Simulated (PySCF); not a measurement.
C3H12AsIn, charge +1, doublet, geometry from GFN2-xTB (such geometries of metal compounds can be far from the true shape) (a state made from the parent by changing its charge; the spin is typed, not shown lowest) (all electrons, no relativity).

PySCF was given this input:
```python
from pyscf import gto, scf, dft

mol = gto.M(
    atom='''
In   -0.01769784    0.36759363    0.89775129
C     2.18799080    1.16977293    0.70122461
H     2.76210586    0.42379118    1.23999753
H     2.22758861    2.15105131    1.16173724
H     2.39608785    1.18612194   -0.36408780
C    -0.98582131   -1.25084585    2.09430197
H    -1.95685272   -1.46855813    1.64932627
H    -1.10815503   -0.91613224    3.12349966
H    -0.34276915   -2.13023535    2.05762486
C    -0.68393802    2.39536661   -0.09689251
H    -0.51177652    3.17973777    0.63233389
H    -1.73740560    2.22377920   -0.29208272
H    -0.09121499    2.51145826   -0.99882864
As   -0.10355377   -1.05252541   -1.83875029
H     0.55474527   -2.35296501   -2.13200987
H     0.36386285   -0.46921095   -3.12825232
H    -1.38113689   -1.50334922   -2.45211569
''',
    basis='sto-3g',
    charge=1,
    spin=1,
    verbose=4,
)

mf = dft.UKS(mol)
mf.xc = 'blyp'
mf.grids.atom_grid = (99, 590)
mf.grids.prune = None
mf.kernel()
```

Task: What does this run give for the Mulliken (on the basis functions themselves) charges in atom order, number of basis functions, total energy, <S^2>, HOMO energy?

Result: 
```json
{
  "Mulliken (on the basis functions themselves) charges in atom order": "In1 0.79, C2 -0.31, H3 0.11, H4 0.11, H5 0.10, C6 -0.35, H7 0.09, H8 0.10, H9 0.09, C10 -0.31, H11 0.11, H12 0.10, H13 0.10, As14 0.27, H15 0.00, H16 0.00, H17 0.00",
  "number_of_basis_functions": "72",
  "total_energy": "-8015.0232 Eh",
  "<S^2>": "0.754",
  "HOMO energy": "-8.60 eV"
}
```

These values belong to the state on which the SCF converged, which isn't shown to be the lowest.
